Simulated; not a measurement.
Results of a calculation; reference values are marked as such.
Correlation energies from several functionals, in hartree. Species: Rn74+ [Ne] 3s2; Yb [Xe] 4f14 6s2. Level of theory: non-relativistic Kohn-Sham, PBE, spin-polarised, spherical densities, point nucleus (a radial shooting solver on a logarithmic mesh with Libxc functionals). Every spin shell is full or empty, so the densities are truly spherical. Functionals are evaluated on that one density, not self-consistently.

PW92: Rn74+ -1.6940; Yb -7.1096
Wigner: Rn74+ -0.67074; Yb -3.7651
Chachiyo: Rn74+ -1.6872; Yb -7.0276
LYP: Rn74+ -0.62050; Yb -3.7358
P86: Rn74+ -1.0990; Yb -4.6532
PW91: Rn74+ -0.66271; Yb -4.4351
AM05: Rn74+ -1.5314; Yb -6.6764
OP (B88): Rn74+ -0.61600; Yb -3.6472
TPSS: Rn74+ -0.51798; Yb -4.1278
revTPSS: Rn74+ -0.52388; Yb -4.1678
SCAN: Rn74+ -0.53865; Yb -4.1972
r2SCAN: Rn74+ -0.54431; Yb -4.2156
Tao-Mo: Rn74+ -0.47599; Yb -4.0284

Run times: of two timed runs behind this, the shorter needed 0.16 s of wall time and the longer 0.46 s, on one thread (processor not recorded).
